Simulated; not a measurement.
Series: metal-centred boron wheels and drums. Gas-phase values, no solvent. Each species was relaxed from one start; no search for lower structures was made at this level. Multiplicities of some members were assumed. In the def2 sets, heavy atoms carry core potentials.

All values below come from r2SCAN-D4/def2-SVPD // PBE-D3(BJ)/def2-SVP.

```
species       LUMO (eV)  HOMO–LUMO gap (eV)  coordination number
------------  ---------  ------------------  -------------------
RuB9- wheel           –                   –                    9
IrB9 wheel        -4.64                   ?                    9
TaB10- wheel      -1.04                   ?                   10
NbB10- wheel      -0.87                1.21                   10
RhB18- drum           –                   –                   18
```

What belongs in the gaps?


- IrB9 wheel, HOMO–LUMO gap (eV): 1.85
- TaB10- wheel, HOMO–LUMO gap (eV): 1.01
